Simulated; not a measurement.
Values are calculated unless marked as measured or tabulated.
Task: The plutonium ion Pu11+ is in [Hg] 6p3. Code: a radial shooting solver on a logarithmic mesh with Libxc functionals. Model: scalar-relativistic Kohn-Sham, LDA (Slater exchange, Perdew-Wang correlation), spin-polarised, spherical densities, finite nucleus; Fermi nuclear charge, rms radius of each element as measured or else 0.836 A^(1/3) + 0.57 fm. Open shells are filled with parallel spins first. One electron is removed from 5p, 5d, 6s, 6p in turn, with full relaxation. Which removal costs least, and what does each cost?

Result: 6p 176.33 eV; 6s 210.72 eV; 5d 292.31 eV; 5p 413.87 eV. The 6p electron leaves first.

Run times: 5 timed runs behind this needed 0.23 to 0.24 s of wall time each (median 0.24 s), on one thread (processor not recorded).
